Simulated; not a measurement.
## Nudged elastic band run: Sn$_{5}$S$_{9}$

input.yaml

```yaml
crystal:
  lattice:
    - [11.1, 0.0, 0.0]
    - [-5.55, 9.612882, 0.0]
    - [0.0, 0.0, 13.9]
  atoms:
    - { symbol: Sn, position: [0.0074598, 0.00384811, 0.1774713] }
    - { symbol: S, position: [0.23056146, 0.11539904, 0.2818559] }
    - { symbol: S, position: [0.11633485, 0.21987648, 0.06990628] }
    - { symbol: Sn, position: [0.00667264, 0.34003482, 0.17030403] }
    - { symbol: S, position: [0.22319903, 0.44745566, 0.2761617] }
    - { symbol: S, position: [0.11636279, 0.55834404, 0.06354149] }
    - { symbol: Sn, position: [0.00662379, 0.66693361, 0.17033337] }
    - { symbol: S, position: [0.22320014, 0.77594669, 0.27617143] }
    - { symbol: S, position: [0.11635112, 0.89671207, 0.06988849] }
    - { symbol: Sn, position: [0.3378929, 0.00273311, 0.17464639] }
    - { symbol: S, position: [0.55771067, 0.1158606, 0.28288006] }
    - { symbol: S, position: [0.44940581, 0.22481782, 0.07060948] }
    - { symbol: Sn, position: [0.33790221, 0.33538657, 0.17465035] }
    - { symbol: S, position: [0.55771626, 0.44207832, 0.28287828] }
    - { symbol: S, position: [0.45453027, 0.55545657, 0.07011763] }
    - { symbol: Sn, position: [0.33509107, 0.66767721, 0.17136849] }
    - { symbol: S, position: [0.56998187, 0.78512539, 0.29213479] }
    - { symbol: S, position: [0.45453949, 0.89932173, 0.07010969] }
    - { symbol: Sn, position: [0.66895793, 0.00410748, 0.17855647] }
    - { symbol: S, position: [0.88836852, 0.10368388, 0.29122198] }
    - { symbol: S, position: [0.77619675, 0.21976881, 0.07069826] }
    - { symbol: Sn, position: [0.67060129, 0.33539968, 0.17561994] }
    - { symbol: S, position: [0.89824143, 0.4492251, 0.27649722] }
    - { symbol: S, position: [0.77617821, 0.55661799, 0.07068856] }
    - { symbol: Sn, position: [0.66897063, 0.66507225, 0.1785619] }
    - { symbol: S, position: [0.88833277, 0.7849008, 0.29123376] }
    - { symbol: S, position: [0.78122573, 0.89072886, 0.07877002] }
    - { symbol: Sn, position: [0.78334826, 0.89181914, 0.40715084] }
basis:
  ecutwfc: 420.0
kpoints:
  mp_grid: { grid: [1, 1, 1] }
hamiltonian:
  xc: pbe
  dispersion: d3bj
scf:
  occupations: { method: gaussian, width: 0.02 }
  lower_state_search: "off"
neb:
  images: 5
  f_tol: 0.05
  initial_path: idpp
  max_iterations: 80
  final_atoms:
    - { symbol: Sn, position: [0.00229126, 0.00410748, 0.17855647] }
    - { symbol: S, position: [0.22170185, 0.10368388, 0.29122198] }
    - { symbol: S, position: [0.10953008, 0.21976881, 0.07069826] }
    - { symbol: Sn, position: [0.00393462, 0.33539968, 0.17561994] }
    - { symbol: S, position: [0.23157476, 0.4492251, 0.27649722] }
    - { symbol: S, position: [0.10951154, 0.55661799, 0.07068856] }
    - { symbol: Sn, position: [0.00230396, 0.66507225, 0.1785619] }
    - { symbol: S, position: [0.2216661, 0.7849008, 0.29123376] }
    - { symbol: S, position: [0.11455906, 0.89072886, 0.07877002] }
    - { symbol: Sn, position: [0.34079313, 0.00384811, 0.1774713] }
    - { symbol: S, position: [0.56389479, 0.11539904, 0.2818559] }
    - { symbol: S, position: [0.44966818, 0.21987648, 0.06990628] }
    - { symbol: Sn, position: [0.34000597, 0.34003482, 0.17030403] }
    - { symbol: S, position: [0.55653236, 0.44745566, 0.2761617] }
    - { symbol: S, position: [0.44969612, 0.55834404, 0.06354149] }
    - { symbol: Sn, position: [0.33995712, 0.66693361, 0.17033337] }
    - { symbol: S, position: [0.55653347, 0.77594669, 0.27617143] }
    - { symbol: S, position: [0.44968445, 0.89671207, 0.06988849] }
    - { symbol: Sn, position: [0.67122623, 0.00273311, 0.17464639] }
    - { symbol: S, position: [0.891044, 0.1158606, 0.28288006] }
    - { symbol: S, position: [0.78273914, 0.22481782, 0.07060948] }
    - { symbol: Sn, position: [0.67123554, 0.33538657, 0.17465035] }
    - { symbol: S, position: [0.89104959, 0.44207832, 0.28287828] }
    - { symbol: S, position: [0.7878636, 0.55545657, 0.07011763] }
    - { symbol: Sn, position: [0.6684244, 0.66767721, 0.17136849] }
    - { symbol: S, position: [0.9033152, 0.78512539, 0.29213479] }
    - { symbol: S, position: [0.78787282, 0.89932173, 0.07010969] }
    - { symbol: Sn, position: [1.11668159, 0.89181914, 0.40715084] }
  order_check: true
```

Launched with:

```bash
$ dft run input.yaml --threads 4 --pin off --max-ram 10240MiB --backend cpu --events-out ev --progress --plain --runs-dir out
```

Output, in part (warnings, iteration lines):

```
NEB end point (image 0): max|allowed force component| = 1.618e-2 eV/Å (the criterion of neb.relax_end_points is 1.000e-2)
NEB end point (image 6): max|allowed force component| = 1.618e-2 eV/Å (the criterion of neb.relax_end_points is 1.000e-2)
NEB iter   1: max|band force component| = 9.987e-1 eV/Å  barrier→ = 1.5280 eV  barrier← = 1.5280 eV  Δτ_max = 0.2000 Å  (81 SCF iters)
NEB iter   2: max|band force component| = 9.835e-1 eV/Å  barrier→ = 1.5921 eV  barrier← = 1.5921 eV  Δτ_max = 0.1397 Å  (55 SCF iters)
NEB iter   3: max|band force component| = 6.263e-1 eV/Å  barrier→ = 1.1097 eV  barrier← = 1.1097 eV  Δτ_max = 0.2000 Å  (50 SCF iters)
NEB iter   4: max|band force component| = 6.513e-1 eV/Å  barrier→ = 0.9330 eV  barrier← = 0.9330 eV  Δτ_max = 0.1982 Å  (47 SCF iters)
NEB iter   5: max|band force component| = 4.959e-1 eV/Å  barrier→ = 0.7674 eV  barrier← = 0.7674 eV  CI = image 3  Δτ_max = 0.2000 Å  (46 SCF iters)
NEB iter   6: max|band force component| = 4.163e-1 eV/Å  barrier→ = 0.7013 eV  barrier← = 0.7013 eV  CI = image 3  Δτ_max = 0.0941 Å  (44 SCF iters)
NEB iter   7: max|band force component| = 1.084e-1 eV/Å  barrier→ = 0.6611 eV  barrier← = 0.6611 eV  CI = image 3  Δτ_max = 0.0875 Å  (43 SCF iters)
NEB iter   8: max|band force component| = 1.022e-1 eV/Å  barrier→ = 0.6536 eV  barrier← = 0.6536 eV  CI = image 3  Δτ_max = 0.0200 Å  (41 SCF iters)
[... lines left out ...]
```

The forces met the threshold. The band force fell under the threshold earlier too, but the program's further tests of the path sent the band on. By the program's own check the climbing image is a first-order saddle point (lowest curvatures found: -1.47 and 0.55 eV/Å²). Limits of this set-up: coarse k mesh, slab without dipole correction, a typed lattice constant that wasn't relaxed here.

Final band (atoms are numbered from 1 in the order of the input):

| image | path coordinate (Å) | energy (eV) | S17–Sn28 (Å) | S20–Sn28 (Å) | S2–Sn28 (Å) |
| --- | --- | --- | --- | --- | --- |
| 0 | 0.00 | 0.00 | 2.60 | 2.60 | 4.64 |
| 1 | 0.99 | 0.46 | 3.26 | 2.53 | 3.73 |
| 2 | 1.99 | 0.59 | 4.15 | 2.57 | 2.79 |
| 3 | 2.98 | 0.61 | 4.68 | 2.73 | 2.65 |
| 4 | 3.72 | 0.56 | 5.16 | 3.40 | 2.53 |
| 5 | 4.45 | 0.21 | 5.49 | 4.04 | 2.54 |
| 6 | 5.19 | 0.00 | 5.92 | 4.66 | 2.60 |

Time of the run: 21 min on 4 threads of Intel(R) Xeon(R) Platinum 8488C (Sapphire Rapids) (shared host), peak memory 2.5 GiB.
